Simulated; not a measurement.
A set of 12 reactions (carbene extrusion), with CCSD(T)/CBS values in kJ/mol:

```
                                                          reaction     ΔE
             `C[CH](Cl)[ZnH]` → `[CH2]` (triplet) + `Cl[CH2][ZnH]`  437.2
                              `COCBF` → `[CH2]` (triplet) + `OCBF`  387.5
              `C[CH2][Sn][F]` → `[CH3][Sn][F]` + `[CH2]` (triplet)  422.9
                  `Cc1ccc(F)cc1` → `[CH2]` (triplet) + `Fc1ccccc1`  443.2
              `CC(C)C(C)C(C)C` → `CC(C)CC(C)C` + `[CH2]` (triplet)  423.2
`[CH3][AlH][O]C[SiH3]` → `[CH3][AlH][O][SiH3]` + `[CH2]` (triplet)  249.2
                        `CCOB(C)Cl` → `CCOBCl` + `[CH2]` (triplet)  490.8
                    `C/C=C\C(C)C` → `C=CC(C)C` + `[CH2]` (triplet)  441.3
       `[CH3][In]([OH])[Cl]` → `[CH2]` (triplet) + `[OH][InH][Cl]`  464.4
         `C[SiH](F)[SiH2]F` → `[CH2]` (triplet) + `F[SiH2][SiH2]F`  486.8
                    `C/C=C(/C)CC` → `CC=C(C)C` + `[CH2]` (triplet)  433.8
     `C[C]1=[CH][GeH2]1` → `[CH]1=[CH][GeH2]1` + `[CH2]` (triplet)  455.6
```

Gas-phase electronic energies from the program, PBE0-D4/def2-TZVP geometries. CCSD(T)/CBS is the MP2 limit (def2-TZVPP, def2-QZVPP) plus CCSD(T) − MP2 in def2-TZVPP, frozen cores. This one scheme is used for every species. Double bonds are as drawn, so ΔE can hold a change between cis and trans. DFT in def2-TZVPP. B3LYP here is the variant with VWN-RPA as its local correlation; programs differ in this. Triplets are unrestricted, without spin–orbit coupling. Elements past krypton have def2 core potentials. For Ge, In, Sn outer-core shells are correlated without core-valence functions, which leaves a few kJ/mol of doubt a bond. Scalar relativity is left out up to krypton. Each species was taken in one conformer, which may not be the lowest.

(1) Give the mean, mean absolute and largest difference (level minus CCSD(T)/CBS, kJ/mol) for: PBE-D4, r2SCAN-D4, B3LYP-D4, ωB97X-V, B2PLYP, r2SCAN, PBE0, B3LYP, HF/def2-TZVPP, SCS-MP2/def2-TZVPP, CCSD/def2-TZVPP, MP2/def2-QZVPP, SCS-MP2/def2-QZVPP, HF/CBS(def2). (Best estimate.)

The largest T1 diagnostic in the set is 0.015, for `[OH][InH][Cl]` (customary mark 0.02).

CCSD(T)/CBS is a level of theory with its own doubt, and the functionals carry their triple-zeta basis error, so these figures describe this set and don't rank the functionals.

Results:

(1) Computed: 
| level | mean | mean absolute | largest |
| --- | --- | --- | --- |
| PBE-D4 | 8.3 | 8.3 | 29.2 |
| r2SCAN-D4 | -21.9 | 21.9 | -28.9 |
| B3LYP-D4 | -6.8 | 7.0 | -13.1 |
| ωB97X-V | 10.3 | 10.3 | 18.4 |
| B2PLYP | -10.4 | 10.4 | -17.5 |
| r2SCAN | -24.0 | 24.0 | -30.2 |
| PBE0 | -7.8 | 8.6 | -16.8 |
| B3LYP | -18.2 | 18.2 | -30.8 |
| HF/def2-TZVPP | -152.2 | 152.2 | -164.1 |
| SCS-MP2/def2-TZVPP | 1.9 | 2.9 | 6.6 |
| CCSD/def2-TZVPP | -23.0 | 23.0 | -25.4 |
| MP2/def2-QZVPP | 8.8 | 8.8 | 13.0 |
| SCS-MP2/def2-QZVPP | 9.4 | 9.4 | 11.8 |
| HF/CBS(def2) | -152.4 | 152.4 | -164.2 |

Wall-clock times of runs on species here (3 to 26 atoms): PBE-D4/def2-TZVPP single point (25 runs), 0.5 to 16 s each on 2 to 6 threads, plus one NVIDIA H100 GPU for 6 of the runs; r2SCAN-D4/def2-TZVPP single point (25 runs), 0.91 to 18 s each on 2 to 6 threads, plus one NVIDIA H100 GPU for 6 of the runs; wB97X-V/def2-TZVPP single point (25 runs), 0.96 to 16 s each on 2 to 6 threads, plus one NVIDIA H100 GPU for 6 of the runs; CCSD(T)/def2-QZVPP single point (3 runs), 5.5 to 9 s each on 2 threads, plus one NVIDIA H100 GPU for 2 of the runs; PBE0-D4/def2-TZVP relaxation (25 runs), 2.4 to 57 s each on 2 to 6 threads, plus one NVIDIA H100 GPU for 6 of the runs; PBE0-D4/def2-TZVP vibrational analysis (13 runs), 1.9 s to 4.7 min each on 2 to 4 threads, plus one NVIDIA H100 GPU for one of the runs. They ran on various AMD EPYC, Arm Neoverse and Intel Xeon processors (where recorded). Some hosts and some GPUs were shared, and the program was a development build.
